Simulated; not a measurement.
A nudged elastic band was laid between two geometries of C$_{2}$H$_{7}$AlO$_{2}$ (12 atoms, charge 0, multiplicity 1).

These are results of RKS BHLYP-D4/def2-SVP, not measurements.

| Item | Value |
| --- | --- |
| movable images | 5 |
| climbing image | yes |
| spring | 5.0 eV/Å² |
| optimiser | quadratic models (default) |
| start path | through a guess of the saddle point |
| force threshold | 0.05 eV/Å |
| iteration limit | 60 |
| end points | relaxed |

First end point:

```xyz
12
Properties=species:S:1:pos:R:3
Al -0.167 0.378 0.813
C 1.490 -0.561 1.156
O -0.942 0.370 -0.684
C -0.837 -0.127 -1.967
H 0.060 -0.747 -2.112
O -0.897 1.258 2.055
H 2.298 -0.192 0.513
H 1.393 -1.633 0.955
H 1.808 -0.440 2.195
H -1.706 -0.746 -2.220
H -0.794 0.688 -2.700
H -1.706 1.753 1.997
```

Last end point:

```xyz
12
Properties=species:S:1:pos:R:3
Al -1.073 0.509 0.160
C 1.615 -0.576 0.565
O -0.638 1.104 -1.376
C -1.282 -0.223 -1.549
H 1.298 0.043 -0.281
O -1.259 0.925 1.765
H 2.608 -0.246 0.877
H 1.650 -1.620 0.252
H 0.943 -0.479 1.423
H -2.207 -0.166 -2.126
H -0.609 -0.964 -1.988
H -1.045 1.694 2.279
```

Which bonds break or form, and what moves?

Bonds broken: Al1–C2, C4–H5. Bonds formed: Al1–C4, C2–H5. C2H7AlO2 becomes CH3AlO2 + CH4.

What energy profile does the band end with?

It converged. The highest image is number 3 of 0 to 6, 3.77 eV above the first end and 1.16 eV above the last; the last end lies 2.60 eV above the first. Neighbouring images differ by up to 3.3 eV, so the band resolves the path poorly. A vibrational analysis at the climbing image gives 2 clearly imaginary modes (1490i, 69i cm⁻¹): a point of higher order, so a lower path passes nearby. The orbitals stay closed-shell, which can raise the energy where a bond breaks towards radicals; this wasn't checked here.

```json
{"image": "0", "path coordinate (Å)": "0.00", "energy (eV)": "0.00", "Al1–C2 (Å)": "1.94", "C4–H5 (Å)": "1.10", "Al1–C4 (Å)": "2.90"}
{"image": "1", "path coordinate (Å)": "1.30", "energy (eV)": "0.05", "Al1–C2 (Å)": "1.93", "C4–H5 (Å)": "1.10", "Al1–C4 (Å)": "2.80"}
{"image": "2", "path coordinate (Å)": "2.60", "energy (eV)": "0.48", "Al1–C2 (Å)": "1.93", "C4–H5 (Å)": "1.11", "Al1–C4 (Å)": "2.43"}
{"image": "3", "path coordinate (Å)": "3.90", "energy (eV)": "3.77", "Al1–C2 (Å)": "2.10", "C4–H5 (Å)": "1.69", "Al1–C4 (Å)": "1.98"}
{"image": "4", "path coordinate (Å)": "5.36", "energy (eV)": "2.67", "Al1–C2 (Å)": "2.57", "C4–H5 (Å)": "2.68", "Al1–C4 (Å)": "1.88"}
{"image": "5", "path coordinate (Å)": "6.82", "energy (eV)": "2.65", "Al1–C2 (Å)": "3.02", "C4–H5 (Å)": "2.82", "Al1–C4 (Å)": "1.87"}
{"image": "6", "path coordinate (Å)": "8.28", "energy (eV)": "2.60", "Al1–C2 (Å)": "2.93", "C4–H5 (Å)": "2.89", "Al1–C4 (Å)": "1.87"}
```

What is the geometry of the highest image?


```xyz
12
Properties=species:S:1:pos:R:3
Al -0.436 0.574 0.373
C 1.382 -0.482 0.484
O -0.614 1.302 -1.158
C -0.812 -0.103 -1.454
H 0.317 -0.709 -0.353
O -1.072 0.728 1.919
H 2.165 -0.233 -0.233
H 1.485 -1.515 0.822
H 1.539 0.134 1.383
H -1.859 -0.335 -1.682
H -0.180 -0.444 -2.280
H -1.913 1.083 2.178
```

The run took 7.6 min on 2 threads of Arm Neoverse V1, on a shared host, peak memory 0.26 GiB.
